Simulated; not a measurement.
`[CH3][Ga]([SH])[SH]` + H–F → `[CH3][Ga]([F])[SH]` + H₂S  (ligand exchange at a Ga–S bond)

Computed with an electronic-structure code on PBE0-D4/def2-TZVP structures; ΔE is electronic, products minus reactants. CCSD(T)/CBS is the MP2 limit (def2-TZVPP, def2-QZVPP) plus CCSD(T) − MP2 in def2-TZVPP, frozen cores. This one scheme is used for every species. DFT in def2-TZVPP. B3LYP here is the variant with VWN-RPA as its local correlation; programs differ in this. HSE06 is defined as in plane-wave codes. For Ga outer-core shells are correlated without core-valence functions, which leaves a few kJ/mol of doubt a bond. Scalar relativity is left out up to krypton. One conformer a species, not always the lowest.

```csv
level,ΔE (kJ/mol)
B97M-V,-8.2
B3LYP-D4,-3.0
HSE06-D4,8.3
MP2/def2-SVP,-13.8
CCSD(T)/def2-SVP,-17.4
MP2/def2-TZVPP,7.2
CCSD/def2-TZVPP,-1.4
CCSD/CBS(def2),3.8
```

What does CCSD(T)/CBS give? (Best estimate.)

Computed: +6.6 kJ/mol. The listed levels differ from it by -14.8, -9.6, 1.7, -20.4, -24.0, 0.6, -8.0, -2.8 kJ/mol.

Largest T1 diagnostic among the species: 0.013.

At CCSD(T), def2-SVP lies −23.9 kJ/mol from the extrapolated value and def2-TZVPP −5.2 kJ/mol. From PBE to PBE0 (25 % exact exchange), in def2-TZVPP and without D4, ΔE moves by +4.5 kJ/mol. The D4 term adds +9.0 kJ/mol with B3LYP and +5.0 kJ/mol with PBE0; it sums over pairs of atoms, weighted by their polarisabilities, and B3LYP, whose exchange is more repulsive, gets the larger term.

CCSD(T)/CBS has its own doubt, a few kJ/mol and more with outer-core shells, so smaller differences from it don't rank the levels.

Wall-clock times of runs on species here (2 to 9 atoms): PBE0-D4/def2-TZVPP single point (4 runs), 0.15 to 3.4 s each on 2 to 4 threads; B97M-V/def2-TZVPP single point (4 runs), 0.45 to 8 s each on 2 to 4 threads; MP2/def2-QZVPP single point (2 runs), 14 to 20 s each on 4 threads; PBE0-D4/def2-TZVP vibrational analysis (4 runs), 1.2 s to 2.2 min each on 2 to 4 threads. They ran on Arm Neoverse V1 or Intel Xeon Platinum 8175M (where recorded). Some hosts were shared with other jobs. The program was a development build.
